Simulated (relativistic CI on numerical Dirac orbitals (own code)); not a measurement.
**Mc4+: sensitivity of the levels to the model**

Base calculation: Dirac-Coulomb-Breit CI, KLI orbitals optimised for each configuration, a model potential for QED, valence Slater integrals scaled by 0.85, P86 correlation energy added to each configuration.

Configurations in the expansion (outside the closed core [Rn] 5f14): 6d10 7s, 6d9 7s2, 6d10 7p, 6d10 7d, 6d9 7s 7p, 6d9 7s 6f, 6d10 7f, 6d10 8s, 6d10 6f, 6d10 8p. Double excitations out of closed p, d and f shells are left out; levels of such configurations are missing from the list, as are those of other unlisted configurations, and high levels can miss mixing partners.

The lowest level and the first level of each name with at least 55 % of one term (blank where a level has no safe partner in the second run):

```tsv
Level	Base (cm⁻¹)	Shift (cm⁻¹)
6d10 7s 2S_1/2	0	0
6d9 7s2 2D_5/2	39952	-61
6d9 7s2 2D_3/2	77516	+80
6d10 7p 2P°_1/2	93746	-1694
6d9 7s 7p 4F°_3/2	156935	-4178
6d10 7p 2P°_3/2	168386	-880
6d9 7s 7p 4D°_1/2	174384	-1536
6d9 7s 7p 4F°_9/2	194189	-1148
6d9 7s 7p 4D°_7/2	202200	+242
6d9 7s 7p 2P°_1/2	207482	+868
6d9 7s 7p 2F°_7/2	215708	+2445
6d9 7s 7p 4P°_1/2	232583	-882
6d10 8s 2S_1/2	257615	0
6d9 7s 7p 2D°_3/2	259626	+4112
6d10 7d 2D_3/2	265599	+6
6d10 7d 2D_5/2	271455	+3
6d10 6f 2F°_7/2	280664	+166
6d10 6f 2F°_5/2	281199	+281
6d10 8p 2P°_1/2	287397	-181
6d9 7s 6f 4P°_1/2	306292	-2654
6d9 7s 6f 4P°_3/2	308615	-2318
6d10 8p 2P°_3/2	310273	-331
```

At this charge configurations can still be misplaced by up to about 7 % of their energy. Levels and lines within the n = 5 or 6 shells can be off by up to 10 % or somewhat more, and those that change n by about 2 %, since core polarisation is missing.

**Question.** One thing was changed in a second run, which moved the levels as shown. Which?
A. QED terms removed
B. Breit term removed
C. valence Slater integrals scaled by 0.75
D. Slater integrals left unscaled
E. one mean potential for all configurations
F. configuration mixing switched off

**Answer.** D. Slater integrals left unscaled. Scaling acts on the splittings between terms and on the mixing, and leaves the fine structure of pure LS terms nearly alone; in jj coupling it moves the levels of one term differently.

LS names give the leading component of a level, which can be under half, so a name can repeat, a term be missing and a line seem to break the LS rules.

Two timed runs behind this took 1.1 s of wall time each, on one thread of Intel Xeon 6975P-C (Granite Rapids). The hosts were shared, so the times are rough.
